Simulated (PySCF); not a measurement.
**NQR parameters of Mo(CO)6 (SMILES [O+]#[C-]->[Mo](<-[C-]#[O+])(<-[C-]#[O+])(<-[C-]#[O+])(<-[C-]#[O+])<-[C-]#[O+])**

Bonds: Mo1-C2 2.053 Å, Mo1-C4 2.053 Å, Mo1-C6 2.053 Å, Mo1-C8 2.053 Å, Mo1-C10 2.053 Å, Mo1-C12 2.053 Å, C2-O3 1.141 Å, C4-O5 1.141 Å, C6-O7 1.141 Å, C8-O9 1.141 Å, C10-O11 1.141 Å, C12-O13 1.141 Å.

Calculated values (PySCF 2.14 with density-fitted X2C routines): field gradients with picture change, B3LYP/pcJ-1 (dyall-v2z on Mo), two-component X2C with spin–orbit coupling (screened-nuclear two-electron part), isolated molecule, finite nuclei, PBE0-D3(BJ)/def2-SVP geometry.

Quadrupole moments (barn): 17O -0.02558.

Task: Give Vzz, the asymmetry η and eQq/h.

Result: 
| nucleus | atoms | Vzz (au) | η | eQq/h (MHz) |
| --- | --- | --- | --- | --- |
| 17O | O3/O5/O7/O9/O11/O13 | -0.306 | 0.00 | 1.84 |

The B3LYP/pcJ-1 Mo:dyall-v2z NMR shielding run behind this (13 atoms in its input) took 16 min of wall time on 2 threads of Intel Xeon Platinum 8488C, with a peak memory of 3.5 GiB. The host was shared with other jobs.
